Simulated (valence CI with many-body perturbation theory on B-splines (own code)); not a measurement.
## E1 line list for Fl⁸¹⁺

Computed by configuration interaction combined with many-body perturbation theory (CI+MBPT): five valence electrons over a frozen Dirac-Fock core [Ar] 3d10, a basis of 11 s, 11 p, 10 d, 8 f, 5 g, 2 h functions for each j, with the one-electron correlation potential Σ1, the two-electron term Σ2, the three-electron term Σ3, Breit, model QED; selected CI, second order for the rest, scaled by the run's own slope (own B-spline code, finite nucleus).

The last digits are not significant, and no measured levels were compared; by estimate large intervals hold to a few tenths of a per cent, small ones and those within an open d or f shell to about a per cent. Among the levels kept, up to 2300 cm⁻¹ of a level comes from second order outside the variational space, and about a tenth of that is noise between levels of different J, which matters for small intervals. The start configuration was taken from a lighter ion of the sequence.

Lines 51 to 100 of 600 in falling wavelength, among levels below 2533.4 eV, chosen from the strongest by gf and those to the six lowest levels. Wavelengths and rates use the calculated energies. Electric multipoles are in the length gauge, E1 and E2 with the static RPA response of the core. Weak lines are less certain than strong ones. Lines between different terms over intervals too small for the method are left out, as are lines whose strength nearly cancels. The highest levels of a list are the least certain.

Levels are named by their leading jj configuration (3d3/2^4 stands for four electrons in 3d with j = 3/2), which in mixed levels can hold well under half, so a name can repeat and another be missing. Letters in brackets count levels of one name in rising energy.

| λ vac (nm) | Upper | Lower | A (s⁻¹) | S (a.u.) |
| --- | --- | --- | --- | --- |
| 5.695 | (4s 4p1/2^2 4p3/2 4d3/2) J=5/2 [a] | (4s^2 4p1/2 4p3/2 4d3/2) J=5/2 [a] | 4.49e+10 | 2.46e-02 |
| 5.693 | (4s 4p1/2^2 4p3/2 4f7/2) J=3/2 | (4s^2 4p1/2 4p3/2 4f7/2) J=5/2 [b] | 7.95e+10 | 2.90e-02 |
| 5.683 | (4s 4p1/2^2 4d3/2 4f5/2) J=5/2 [a] | (4s^2 4p1/2 4d3/2 4f5/2) J=5/2 [a] | 5.55e+10 | 3.02e-02 |
| 5.683 | (4s 4p1/2^2 4p3/2 4d3/2) J=7/2 | (4s^2 4p1/2 4p3/2 4d3/2) J=7/2 | 4.70e+10 | 3.40e-02 |
| 5.680 | (4s 4p1/2^2 4p3/2^2) J=5/2 | (4s^2 4p1/2 4p3/2^2) J=3/2 | 5.14e+10 | 2.79e-02 |
| 5.679 | (4s 4p1/2^2 4d3/2 4f7/2) J=9/2 [a] | (4s^2 4p1/2 4d3/2 4f7/2) J=7/2 [a] | 3.90e+10 | 3.52e-02 |
| 5.679 | (4s 4p1/2^2 4d3/2 4f7/2) J=7/2 [a] | (4s^2 4p1/2 4d3/2 4f7/2) J=7/2 [a] | 4.21e+10 | 3.04e-02 |
| 5.677 | (4s 4p1/2^2 4p3/2 4f7/2) J=5/2 [a] | (4s^2 4p1/2 4p3/2 4f7/2) J=7/2 [b] | 3.53e+10 | 1.91e-02 |
| 5.673 | (4s 4p1/2^2 4p3/2 4d3/2) J=3/2 [a] | (4s^2 4p1/2 4p3/2 4d3/2) J=5/2 [a] | 3.81e+10 | 1.37e-02 |
| 5.658 | (4s 4p1/2^2 4p3/2 4d5/2) J=5/2 [a] | (4s^2 4p1/2 4p3/2 4d5/2) J=3/2 [a] | 5.59e+10 | 3.00e-02 |
| 5.654 | (4s 4p1/2^2 4p3/2 4f5/2) J=7/2 [b] | (4s^2 4p1/2 4d3/2 4d5/2) J=7/2 [b] | 2.84e+10 | 2.02e-02 |
| 5.650 | (4s 4p1/2^2 4d3/2 4d5/2) J=9/2 | (4s^2 4p1/2 4d3/2 4d5/2) J=9/2 | 4.72e+10 | 4.20e-02 |
| 5.648 | (4s 4p1/2^2 4p3/2 4d5/2) J=7/2 [b] | (4s^2 4p1/2 4p3/2 4d5/2) J=5/2 [b] | 2.76e+10 | 1.97e-02 |
| 5.646 | (4s 4p1/2^2 4d5/2^2) J=1/2 | (4s^2 4p1/2 4d5/2^2) J=1/2 | 1.15e+11 | 2.05e-02 |
| 5.636 | (4s 4p1/2^2 4d3/2 4f7/2) J=9/2 [a] | (4s^2 4p1/2 4d3/2 4f7/2) J=9/2 [a] | 5.36e+10 | 4.74e-02 |
| 5.636 | (4s 4p1/2^2 4d3/2 4f7/2) J=7/2 [a] | (4s^2 4p1/2 4d3/2 4f7/2) J=9/2 [a] | 4.34e+10 | 3.07e-02 |
| 5.633 | (4s 4p1/2^2 4d3/2 4f7/2) J=5/2 [a] | (4s^2 4p1/2 4d3/2 4f7/2) J=5/2 [a] | 4.03e+10 | 2.14e-02 |
| 5.621 | (4s 4p1/2^2 4d3/2 4d5/2) J=5/2 [a] | (4s^2 4p1/2 4d3/2 4d5/2) J=7/2 [a] | 3.54e+10 | 1.86e-02 |
| 5.614 | (4s 4p1/2^2 4d3/2 4f5/2) J=7/2 [a] | (4s^2 4p1/2 4d3/2 4f5/2) J=9/2 | 9.59e+10 | 6.70e-02 |
| 5.587 | (4s 4p1/2^2 4p3/2 4d5/2) J=1/2 | (4s^2 4p1/2 4p3/2 4d5/2) J=3/2 [b] | 9.60e+10 | 1.65e-02 |
| 5.553 | (4s 4p1/2^2 4d3/2 4f7/2) J=11/2 | (4s^2 4p1/2 4d3/2 4f7/2) J=11/2 | 5.64e+10 | 5.72e-02 |
| 5.543 | (4s 4p1/2^2 4p3/2 4d5/2) J=3/2 [b] | (4s^2 4p1/2 4p3/2 4d5/2) J=1/2 | 4.80e+10 | 1.61e-02 |
| 5.543 | (4s 4p1/2^2 4d3/2 4f5/2) J=5/2 [b] | (4s^2 4p1/2 4d3/2 4f5/2) J=7/2 [a] | 7.49e+10 | 3.78e-02 |
| 5.541 | (4s 4p1/2^2 4p3/2 4f7/2) J=5/2 [a] | (4s^2 4p1/2 4p3/2 4f7/2) J=7/2 [a] | 3.21e+10 | 1.62e-02 |
| 5.541 | (4s 4p1/2^2 4d3/2^2) J=5/2 | (4s^2 4p1/2 4d3/2^2) J=5/2 | 6.56e+10 | 3.30e-02 |
| 5.524 | (4s 4p1/2^2 4d3/2 4f7/2) J=7/2 [b] | (4s^2 4p1/2 4d3/2 4f7/2) J=5/2 [a] | 3.80e+10 | 2.53e-02 |
| 5.520 | (4s 4p1/2^2 4p3/2^2) J=1/2 | (4s^2 4p1/2 4p3/2^2) J=1/2 | 1.15e+11 | 1.90e-02 |
| 5.502 | (4s 4p1/2^2 4p3/2 4f5/2) J=3/2 | (4s^2 4p1/2 4p3/2 4f5/2) J=1/2 | 4.30e+10 | 1.41e-02 |
| 5.502 | (4s 4p1/2^2 4p3/2 4d5/2) J=3/2 [b] | (4s^2 4p1/2 4p3/2 4d5/2) J=3/2 [b] | 6.54e+10 | 2.15e-02 |
| 5.481 | (4s 4p1/2^2 4d5/2^2) J=3/2 | (4s^2 4p1/2 4d5/2^2) J=5/2 | 1.03e+11 | 3.36e-02 |
| 5.473 | (4s 4p1/2^2 4d3/2 4f7/2) J=9/2 [b] | (4s^2 4p1/2 4d3/2 4f7/2) J=11/2 | 9.12e+10 | 7.37e-02 |
| 5.467 | (4s 4p1/2^2 4d3/2 4f7/2) J=5/2 [b] | (4s^2 4p1/2 4d3/2 4f7/2) J=3/2 | 4.05e+10 | 1.96e-02 |
| 5.461 | (4s 4p1/2^2 4p3/2 4d5/2) J=3/2 [a] | (4s^2 4p1/2 4p3/2 4d5/2) J=5/2 [a] | 8.62e+10 | 2.77e-02 |
| 5.410 | (4s 4p1/2^2 4d3/2 4f5/2) J=7/2 [b] | (4s^2 4p1/2 4d3/2 4f5/2) J=7/2 [a] | 5.18e+10 | 3.24e-02 |
| 5.409 | (4s 4p1/2^2 4p3/2 4f7/2) J=5/2 [b] | (4s^2 4p1/2 4p3/2 4f7/2) J=3/2 | 7.93e+10 | 3.72e-02 |
| 5.393 | (4s 4p1/2^2 4d5/2^2) J=7/2 | (4s^2 4p1/2 4d5/2^2) J=9/2 | 1.04e+11 | 6.46e-02 |
| 5.390 | (4s 4p1/2^2 4d3/2 4d5/2) J=7/2 [b] | (4s^2 4p1/2 4d3/2 4d5/2) J=9/2 | 8.31e+10 | 5.14e-02 |
| 5.375 | (4s 4p1/2^2 4p3/2 4d5/2) J=7/2 [a] | (4s^2 4p1/2 4p3/2 4d5/2) J=9/2 | 4.14e+10 | 2.54e-02 |
| 5.373 | (4s 4p1/2^2 4d3/2 4f7/2) J=7/2 [b] | (4s^2 4p1/2 4d3/2 4f7/2) J=9/2 [a] | 4.45e+10 | 2.72e-02 |
| 5.361 | (4s 4p1/2^2 4p3/2 4f7/2) J=5/2 [b] | (4s^2 4p1/2 4p3/2 4f7/2) J=5/2 [b] | 7.04e+10 | 3.21e-02 |
| 5.354 | (4s 4p1/2^2 4d3/2 4f7/2) J=11/2 | (4s^2 4p1/2 4d3/2 4f7/2) J=9/2 [a] | 1.76e+10 | 1.60e-02 |
| 5.352 | (4s 4p1/2^2 4d3/2 4f5/2) J=9/2 | (4s^2 4p1/2 4d3/2 4f5/2) J=9/2 | 6.76e+10 | 5.11e-02 |
| 5.314 | (4s 4p1/2^2 4d5/2^2) J=7/2 | (4s^2 4p1/2 4d5/2^2) J=7/2 | 3.75e+10 | 2.22e-02 |
| 5.295 | (4s 4p1/2^2 4p3/2 4f7/2) J=7/2 [b] | (4s^2 4p1/2 4p3/2 4f7/2) J=9/2 [b] | 8.66e+10 | 5.08e-02 |
| 5.289 | (4s 4p1/2^2 4p3/2 4f5/2) J=7/2 [b] | (4s^2 4p1/2 4p3/2 4f5/2) J=9/2 | 1.10e+11 | 6.45e-02 |
| 5.283 | (4s 4p1/2^2 4p3/2 4d5/2) J=5/2 [b] | (4s^2 4p1/2 4p3/2 4d5/2) J=7/2 [b] | 1.14e+11 | 4.96e-02 |
| 5.260 | (4s 4p1/2^2 4p3/2 4f7/2) J=7/2 [b] | (4s^2 4p1/2 4p3/2 4f7/2) J=7/2 [b] | 4.83e+10 | 2.77e-02 |
| 5.253 | (4s 4p1/2^2 4d3/2 4f7/2) J=5/2 [b] | (4s^2 4p1/2 4d3/2 4f7/2) J=7/2 [a] | 3.84e+10 | 1.65e-02 |
| 5.242 | (4s 4p1/2 4p3/2^3) J=1/2 | (4s^2 4p3/2^3) J=3/2 | 1.08e+11 | 1.54e-02 |
| 5.237 | (4s 4p1/2^2 4p3/2 4f7/2) J=9/2 [b] | (4s^2 4p1/2 4p3/2 4f7/2) J=11/2 | 1.12e+11 | 7.97e-02 |

Run time: the run behind this took 4.3 min (wall time) on one thread of Arm Neoverse V1. The host was shared with other jobs.
